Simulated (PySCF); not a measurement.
Geometry (Å), X unknown:
| atom | x | y | z |
| --- | --- | --- | --- |
| X1 | -0.01 | -0.01 | -0.19 |
| C2 | 0.29 | -0.01 | 1.90 |
| N3 | 0.45 | -0.01 | 3.06 |
| C4 | 1.78 | -0.01 | -0.93 |
| O5 | 2.84 | 0.00 | -1.38 |
| C6 | -1.00 | 1.62 | -0.52 |
| O7 | -1.60 | 2.58 | -0.73 |
| C8 | -1.01 | -1.63 | -0.52 |
| O9 | -1.60 | -2.60 | -0.73 |

Total charge -1, multiplicity 1, PBE0-D3(BJ)/def2-SVP geometry.

GIAO shieldings of the other atoms, PBE0, x2c-TZVPall-2c with free s on X and pcSseg-1 elsewhere, two-component X2C with screened spin–orbit coupling, gas phase (PySCF).

```json
{"atoms": "O5/O7/O9", "spin-free (ppm)": "-70.2", "with spin–orbit (ppm)": "-69.9"}
{"atoms": "N3", "spin-free (ppm)": "-92.8", "with spin–orbit (ppm)": "-92.7"}
{"atoms": "C2", "spin-free (ppm)": "49.0", "with spin–orbit (ppm)": "85.7"}
{"atoms": "C4/C6/C8", "spin-free (ppm)": "-31.6", "with spin–orbit (ppm)": "-7.0"}
```

The difference holds spin–orbit coupling.

Problem. What is X, and roughly what is its own shielding with spin–orbit coupling?

Solution. X is platinum (Pt); σ = 8170 ppm at X1. The compound is `N#[C][Pt-](<-[C-]#[O+])(<-[C-]#[O+])<-[C-]#[O+]`, [C4NO3Pt]-.

Timing: of two timed runs behind this (inputs of 9 atoms), the shorter took 2.1 min of wall time and the longer 8.9 min, on one thread of Arm Neoverse V1. The hosts were shared with other jobs.
